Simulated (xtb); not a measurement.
xtb input (GFN2-xTB):

```bash
xtb mol.xyz --gfn 2 --ohess tight --chrg -1 --uhf 0
```
mol.xyz:
```
7

C     -0.92134777    -0.21127530    -0.28257921
C      0.61090050    -0.00271697     0.04983007
Cl     1.48751826    -1.51602019    -0.26242196
Cl     1.31841469     1.27686606    -0.99479508
Cl    -1.90877049     1.18565540     0.17917716
H     -1.26303796    -1.02301095     0.29959640
H      0.74848445     0.27918068     1.08950494
```

Output (the carbanion does not survive the optimisation: Cl atom 4 leaves as chloride, so the energies and frequencies are those of a complex of Cl⁻ with 1,2-dichloroethene):

```
-----------------------------------------------------------
     |                   =====================                   |
     |                           x T B                           |
     |                   =====================                   |
     |                         S. Grimme                         |
     |          Mulliken Center for Theoretical Chemistry        |
     |                    University of Bonn                     |
      -----------------------------------------------------------

   xtb is free software: you can redistribute it and/or modify it under
   the terms of the GNU Lesser General Public License as published by
   the Free Software Foundation, either version 3 of the License, or
   (at your option) any later version.

   xtb is distributed in the hope that it will be useful,
   but WITHOUT ANY WARRANTY; without even the implied warranty of
   MERCHANTABILITY or FITNESS FOR A PARTICULAR PURPOSE.  See the
   GNU Lesser General Public License for more details.

   Cite this work as:
   * C. Bannwarth, E. Caldeweyher, S. Ehlert, A. Hansen, P. Pracht,
     J. Seibert, S. Spicher, S. Grimme, WIREs Comput. Mol. Sci., 2020, 11,
     e01493. DOI: 10.1002/wcms.1493

   for GFN2-xTB:
   * C. Bannwarth, S. Ehlert and S. Grimme., J. Chem. Theory Comput., 2019,
     15, 1652-1671. DOI: 10.1021/acs.jctc.8b01176
   for GFN1-xTB:
   * S. Grimme, C. Bannwarth, P. Shushkov, J. Chem. Theory Comput., 2017,
     13, 1989-2009. DOI: 10.1021/acs.jctc.7b00118
   for GFN0-xTB:
   * P. Pracht, E. Caldeweyher, S. Ehlert, S. Grimme, ChemRxiv, 2019, preprint.
     DOI: 10.26434/chemrxiv.8326202.v1
   for GFN-FF:
   * S. Spicher and S. Grimme, Angew. Chem. Int. Ed., 2020, 59, 15665-15673.
     DOI: 10.1002/anie.202004239

   for ALPB and GBSA implicit solvation:
   * S. Ehlert, M. Stahn, S. Spicher, S. Grimme, J. Chem. Theory Comput.,
     2021, 17, 4250-4261. DOI: 10.1021/acs.jctc.1c00471

   for ddCOSMO and CPCM-X implicit solvation:
   * M. Stahn, S. Ehlert, S. Grimme, J. Phys. Chem. A,
     2023, XX, XXXX-XXXX. DOI: 10.1021/acs.jpca.3c04382

   for DFT-D4:
   * E. Caldeweyher, C. Bannwarth and S. Grimme, J. Chem. Phys., 2017,
     147, 034112. DOI: 10.1063/1.4993215
   * E. Caldeweyher, S. Ehlert, A. Hansen, H. Neugebauer, S. Spicher,
     C. Bannwarth and S. Grimme, J. Chem. Phys., 2019, 150, 154122.
     DOI: 10.1063/1.5090222
   * E. Caldeweyher, J.-M. Mewes, S. Ehlert and S. Grimme, Phys. Chem. Chem. Phys.
     2020, 22, 8499-8512. DOI: 10.1039/D0CP00502A

   for sTDA-xTB:
   * S. Grimme and C. Bannwarth, J. Chem. Phys., 2016, 145, 054103.
     DOI: 10.1063/1.4959605

   in the mass-spec context:
   * V. Asgeirsson, C. Bauer and S. Grimme, Chem. Sci., 2017, 8, 4879.
[...]

 * 5 selected distances

     #   Z          #   Z                                           value/Å
     1   6 C        2   6 C                                       1.3267772
     2   6 C        3  17 Cl                                      1.7002047
     1   6 C        5  17 Cl                                      1.7165031 (max)
     1   6 C        6   1 H                                       1.0765977
     2   6 C        7   1 H                                       1.0749201 (min)

 * 3 distinct bonds (by element types)

   Z      Z             #   av. dist./Å        max./Å        min./Å
   1 H    6 C           2     1.0757589     1.0765977     1.0749201
   6 C    6 C           1     1.3267772     1.3267772     1.3267772
   6 C   17 Cl          2     1.7083539     1.7165031     1.7002047

           -------------------------------------------------
          |               Frequency Printout                |
           -------------------------------------------------
 projected vibrational frequencies (cm⁻¹)
Molecule has no symmetry elements
It seems to be the C1 point group
eigval :       -0.00    -0.00    -0.00     0.00     0.00     0.00
eigval :       64.38   103.11   187.46   226.30   255.49   328.92
eigval :      588.01   784.67   816.79   884.78  1146.68  1212.20
eigval :     1604.23  3101.78  3131.40
 reduced masses (amu)
   1: 32.07   2: 32.83   3: 32.90   4: 34.20   5: 30.40   6: 31.27   7: 34.16   8: 32.41
   9: 16.77  10: 16.47  11: 11.97  12: 32.92  13:  5.75  14: 17.61  15: 13.63  16:  1.72
  17:  2.30  18:  2.51  19: 11.61  20:  1.84  21:  1.85
 IR intensities (km·mol⁻¹)
   1:  8.42   2: 12.55   3:  0.44   4:  5.79   5:  4.31   6:  2.18   7:  5.93   8: 47.17
   9:  0.66  10: 11.73  11: 62.77  12:  0.09  13: 30.78  14:  5.31  15:  4.39  16: 24.57
  17: 50.35  18: 15.32  19: 64.01  20: 16.26  21: 20.70
 Raman intensities (Ä⁴*amu⁻¹)
   1:  0.00   2:  0.00   3:  0.00   4:  0.00   5:  0.00   6:  0.00   7:  0.00   8:  0.00
   9:  0.00  10:  0.00  11:  0.00  12:  0.00  13:  0.00  14:  0.00  15:  0.00  16:  0.00
  17:  0.00  18:  0.00  19:  0.00  20:  0.00  21:  0.00
 output can be read by thermo (or use thermo option).
 writing <g98.out> molden fake output.
 recommended (thermochemical) frequency scaling factor: 1.0
           -------------------------------------------------
          |             Thermodynamic Functions             |
           -------------------------------------------------

c1  symmetry found (for desy threshold:  0.10E+00) used in thermo

          ...................................................
          :                      SETUP                      :
          :.................................................:
          :  # frequencies                          15      :
          :  # imaginary freq.                       0      :
          :  linear?                             false      :
          :  only rotor calc.                    false      :
          :  symmetry                               c1      :
          :  rotational number                       1      :
          :  scaling factor                  1.0000000      :
          :  rotor cutoff                   50.0000000 cm⁻¹ :
          :  imag. cutoff                  -20.0000000 cm⁻¹ :
          :.................................................:

    mode    ω/cm⁻¹     T·S(HO)/kcal·mol⁻¹    T·S(FR)/kcal·mol⁻¹   T·S(vib)
   ------------------------------------------------------------------------
       1     64.38    -1.28745 ( 73.33%)    -0.98145 ( 26.67%)    -1.20583
       2    103.11    -1.01209 ( 94.76%)    -0.84200 (  5.24%)    -1.00318
       3    187.46    -0.67167 ( 99.50%)    -0.66498 (  0.50%)    -0.67164
       4    226.30    -0.56891 ( 99.76%)    -0.60922 (  0.24%)    -0.56900
       5    255.49    -0.50458 ( 99.85%)    -0.57328 (  0.15%)    -0.50468
   ------------------------------------------------------------------------

   temp. (K)  partition function   enthalpy   heat capacity  entropy
                                   cal/mol     cal/K/mol   cal/K/mol   J/K/mol
 298.15  VIB   48.5                 2459.580     13.999     15.661
         ROT  0.497E+06              888.752      2.981     29.046
         INT  0.241E+08             3348.332     16.980     44.706
         TR   0.147E+28             1481.254      4.968     40.536
         TOT                        4829.5862    21.9481    85.2423   356.6538

       T/K    H(0)-H(T)+PV         H(T)/Eh          T*S/Eh         G(T)/Eh
   ------------------------------------------------------------------------
    298.15    0.769644E-02    0.405845E-01    0.405014E-01    0.831548E-04
   ------------------------------------------------------------------------

         :::::::::::::::::::::::::::::::::::::::::::::::::::::
         ::                  THERMODYNAMIC                  ::
         :::::::::::::::::::::::::::::::::::::::::::::::::::::
         :: total free energy         -19.168927976677 Eh   ::
         ::.................................................::
         :: total energy              -19.169011131470 Eh   ::
         :: zero point energy           0.032888086061 Eh   ::
Note: The following floating-point exceptions are signalling: IEEE_UNDERFLOW_FLAG IEEE_DENORMAL
normal termination of xtb
         :: G(RRHO) w/o ZPVE           -0.032804931269 Eh   ::
         :: G(RRHO) contrib.            0.000083154792 Eh   ::
         :::::::::::::::::::::::::::::::::::::::::::::::::::::

optimized geometry written to: xtbopt.xyz

           -------------------------------------------------
          | TOTAL ENERGY              -19.169011131470 Eh   |
          | TOTAL ENTHALPY            -19.128426609842 Eh   |
          | TOTAL FREE ENERGY         -19.168927976677 Eh   |
          | GRADIENT NORM               0.000353421810 Eh/α |
          | HOMO-LUMO GAP               2.705566464798 eV   |
           -------------------------------------------------

------------------------------------------------------------------------
------------------------------------------------------------------------
 total:
 SCF:
 ANC optimizer:
 analytical hessian:
```
